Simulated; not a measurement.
```yaml
crystal:
  periodic: [false, false, false]
  atoms:
    - {symbol: Hg, position_ang: [0.011341, 0.019459, -0.018672]}
    - {symbol: C, position_ang: [0.028424, -0.052231, 2.051509]}
    - {symbol: N, position_ang: [-0.014978, 0.004085, 3.206698]}
    - {symbol: C, position_ang: [-0.072182, -0.037955, -1.999705]}
    - {symbol: N, position_ang: [-0.040289, -0.056362, -3.178546]}
basis:
  gaussian: {orbitals: def2-TZVP}
total_charge: 1
magnetization: {spin_polarized: true, initial_magnetization: 1}
hamiltonian: {xc: {name: wB97X}}
scf: {omitted_lower_state_checks: [starts]}
output: {forces: true}
```

```sh
$ dft run in.yaml --threads 4 --pin off --events-out ev --progress --plain --max-ram 3916MiB
```

Output, abridged:

```
Functional definition: wB97X
1060 factors; their error is unknown
218 factors; integrals over basis functions are off by at most 3.4e-5 eV
mean field evaluation 1: about -9192.8963 eV, gradient 7.3e1 eV
mean field evaluation 2: about -9101.6527 eV, gradient 1.5e2 eV
mean field evaluation 4: about -9208.7892 eV, gradient 4.0e1 eV
mean field evaluation 8: about -9216.9923 eV, gradient 3.1e0 eV
mean field evaluation 16: about -9217.1168 eV, gradient 1.9e-1 eV
mean field evaluation 32: about -9217.5767 eV, gradient 8.2e-3 eV
mean field -9217.57671432 eV, -338.7396963533 hartree, gradient 3.7e-9 eV, S^2 0.757184; 0 other end points of the search recorded, 0 dependent functions left out
reference -9217.57668426 eV, -338.7396952488 hartree; 23, 22 occupied and 144, 145 virtual orbitals, 1060 factors
Total energy: -9217.57668426 eV, -338.7396952488 hartree
Atom 0 at     0.011341     0.019459    -0.018672 Å, force     0.070274    -0.165818     2.938079 eV/Å
Atom 1 at     0.028424    -0.052231     2.051509 Å, force    -0.093177     0.270425    -0.897090 eV/Å
Atom 2 at    -0.014978     0.004085     3.206698 Å, force     0.067419    -0.109698    -0.684223 eV/Å
Atom 3 at    -0.072182    -0.037955    -1.999705 Å, force    -0.108041     0.006712     1.093588 eV/Å
Atom 4 at    -0.040289    -0.056362    -3.178546 Å, force     0.063526    -0.001620    -2.450355 eV/Å
Dipole moment:    -0.048927    -0.030011    -1.482711 e Å
Checks for a lower state left out: starts
```

Hardware: 4 threads of Intel Xeon Platinum 8259CL on a shared host. Wall time 57 s, peak host memory 0.73 GiB.

In the def2 sets Hg takes a core potential; there is no spin–orbit coupling.

The dipole of an ion depends on the origin.
